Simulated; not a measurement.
The input:
Input:
```yaml
crystal:
  periodic: [false, false, false]
  atoms:
    - {symbol: Cl, position_ang: [2.49847408, -0.10345395, -0.02546910]}
    - {symbol: B, position_ang: [0.96574237, -0.36792660, -0.02108770]}
    - {symbol: B, position_ang: [-0.64549359, -0.30433388, -0.00477006]}
    - {symbol: Cl, position_ang: [-0.54010773, 1.47254949, 0.05522401]}
    - {symbol: Cl, position_ang: [-2.05255717, -1.17137187, -0.02214968]}
basis:
  gaussian:
    orbitals: cc-pVDZ
total_charge: 1
magnetization: {spin_polarized: true, initial_magnetization: 2}
correlation: {method: mp2}
```

**Question.** Estimate the MP2 correlation energy that MP2/cc-pVDZ run with an electronic-structure code returns for this input.

**Answer.** -0.5324 Eh

**Question.** Give the SCF-reference <S^2> at the level MP2/cc-pVDZ.

**Answer.** 2.031

**Question.** What is the computed number of basis functions (MP2/cc-pVDZ)?

**Answer.** 82

**Question.** What total energy does MP2/cc-pVDZ give?

**Answer.** -1428.0621 Eh
